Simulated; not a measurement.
Gas-phase electronic energies from the program, PBE0-D4/def2-TZVP geometries. CBS: MP2 limit from def2 TZ/QZ plus the TZ coupled-cluster correction, frozen cores. DFT in def2-TZVPP. B3LYP here is the variant with VWN-RPA as its local correlation; programs differ in this. HSE06 is defined as in plane-wave codes. Elements past krypton have def2 core potentials. For I outer-core shells are correlated without core-valence functions, which leaves a few kJ/mol of doubt a bond.

Reaction (redistribution): `[I][Al]1[CH2][CH2]1` + `C[Si](C)(F)F` → `[CH3][Al]1[CH2][CH2]1` + `C[Si](F)(F)I`

```csv
level,ΔE (kcal/mol),difference from CCSD(T)/CBS
PBE-D4,16.6,-2.2
revPBE-D4,16.4,-2.4
B97M-V,17.9,-0.9
PBE0-D4,17.8,-1.0
B3LYP-D4,17.6,-1.2
ωB97M-V,17.5,-1.3
PBE-QIDH,19.2,0.4
PBE0,18.2,-0.6
r2SCANh,18.6,-0.2
HSE06,18.2,-0.6
CAM-B3LYP,18.4,-0.4
CCSD/def2-TZVPP,20.2,1.4
HF/def2-QZVPP,21.2,2.4
MP2/def2-QZVPP,18.6,-0.2
SCS-MP2/def2-QZVPP,19.0,0.2
HF/CBS(def2),21.2,2.4
CCSD(T)/CBS,18.8,0
```

Largest T1 diagnostic among the species: 0.011.

From PBE to PBE0 (25 % exact exchange), in def2-TZVPP and without D4, ΔE moves by +1.2 kcal/mol. Leaving LDA and LC-ωPBE aside and taking each functional with its dispersion term where it has one, the values spread over 2.8 kcal/mol, from revPBE-D4 to PBE-QIDH. At CCSD(T), def2-SVP lies +2.4 kcal/mol from the extrapolated value and def2-TZVPP +1.1 kcal/mol.

CCSD(T)/CBS has its own doubt, a few kJ/mol and more with outer-core shells, so smaller differences from it don't rank the levels.

Wall-clock times of runs on species here (8 to 11 atoms): revPBE-D4/def2-TZVPP single point (4 runs), 0.75 to 3 s each; CCSD(T)/def2-SVP single point (4 runs), 2.6 to 5.5 s each; wB97M-V/def2-TZVPP single point (4 runs), 4.3 to 19 s each; CCSD(T)/def2-TZVPP single point (4 runs), 66 s to 8 min each. They ran on 2 to 4 threads of various AMD EPYC and Arm Neoverse processors. The hosts were shared with other jobs. The program was a development build.
